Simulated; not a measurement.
Input (LC-wPBE/def2-TZVPD):

Input:
```yaml
crystal:
  periodic: [false, false, false]
  atoms:
    - {symbol: B, position_ang: [-0.00000000, -0.00000000, -0.78099334]}
    - {symbol: F, position_ang: [0.00000000, 0.00000000, 0.43388519]}
basis:
  gaussian:
    orbitals: def2-TZVPD
hamiltonian:
  xc: {name: LC-wPBE}
total_charge: 1
magnetization: {spin_polarized: true, initial_magnetization: 1}
output: {forces: true}
```

End of the output:

```
integrals: 0.04 GiB planned
137 factors; integrals over basis functions are off by at most 7.5e-5 eV
mean field: 0.17 GiB planned
mean field evaluation 1: about -3368.0536 eV, gradient 6.7e1 eV
mean field evaluation 2: about -3347.7600 eV, gradient 1.1e2 eV
mean field evaluation 4: about -3380.4700 eV, gradient 1.0e0 eV
mean field evaluation 8: about -3380.4852 eV, gradient 8.9e-2 eV
mean field evaluation 16: about -3380.4853 eV, gradient 8.6e-5 eV
mean field -3380.48530473 eV, -124.2305435737 hartree, gradient 8.6e-5 eV, S^2 0.753444; 0 other end points of the search recorded, 0 dependent functions left out
the calculation of the forces begins
reference -3380.48530474 eV, -124.2305435740 hartree; 7, 6 occupied and 70, 71 virtual orbitals, 362 factors
Total energy: -3380.48530474 eV, -124.2305435740 hartree
Atom 0 at    -0.000000    -0.000000    -0.780993 Å, force    -0.000000    -0.000000     0.057198 eV/Å
Atom 1 at     0.000000     0.000000     0.433885 Å, force     0.000000     0.000000    -0.057198 eV/Å
Dipole moment:    -0.000000    -0.000000    -0.715047 e Å
```
